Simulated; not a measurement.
Pulling on the Ga1–H2 bond in GaH3 (SMILES [GaH3]) (multiplicity 1 held, fragments rigid). Energies count from the point at 1.570 Å.
Geometry at that point (charge 0, multiplicity 1):
```
atom    x (Å)    y (Å)    z (Å)
----  -------  -------  -------
Ga     0.0000   0.0000   0.0000
H      1.5659  -0.1090  -0.0205
H     -0.8774  -1.3017   0.0061
H     -0.6885   1.4107   0.0144
```

R- and RO- levels are restricted; in cc, def2 and unpolarised 6-31G sets they are followed outwards from rest. Unrestricted levels (U-) break spin symmetry where that is lower. Full CI gives the lowest state of the spin. Curves can end on different states.

Correlated levels freeze the cores. Filled d and f shells under p-block atoms count as core.

Run with an electronic-structure code (Gaussian basis) for Hartree–Fock, density functionals and correlated methods. Each number belongs to the level named beside it.

The comparison value is 80.45 kcal/mol (FCI/cc-pVDZ). Full CI is exact for the correlated electrons in its own basis alone.

### Question
Order these levels by the size of their error in the energy at R = 5.024 Å, against full CI in the same basis, smallest first: R-HF/cc-pVDZ, U-HF/cc-pVDZ, U-SCS-MP2/cc-pVDZ, R-CCSD(T)/cc-pVDZ, R-MP2/cc-pVDZ. Give each level's value less the comparison value.

### Answer
U-SCS-MP2/cc-pVDZ (-0.67 kcal/mol), R-CCSD(T)/cc-pVDZ (-5.93 kcal/mol), U-HF/cc-pVDZ (-15.99 kcal/mol), R-MP2/cc-pVDZ (32.43 kcal/mol), R-HF/cc-pVDZ (74.28 kcal/mol)

R-CCSD(T) falls below full CI here because coupled cluster on a closed-shell reference breaks down as the bond is pulled apart: its value is a failure of the method, not the bond's true energy.

Doubts at one or more of the structures used: a restricted determinant that unrestricted orbitals would lower (R-HF/cc-pVDZ, R-CCSD(T)/cc-pVDZ, R-MP2/cc-pVDZ); a spin-contaminated determinant (U-HF/cc-pVDZ, U-SCS-MP2/cc-pVDZ); other coupled-cluster roots lie near (R-CCSD(T)/cc-pVDZ); T1 above 0.05 (R-CCSD(T)/cc-pVDZ).

The program is a quantum-chemistry and plane-wave code.
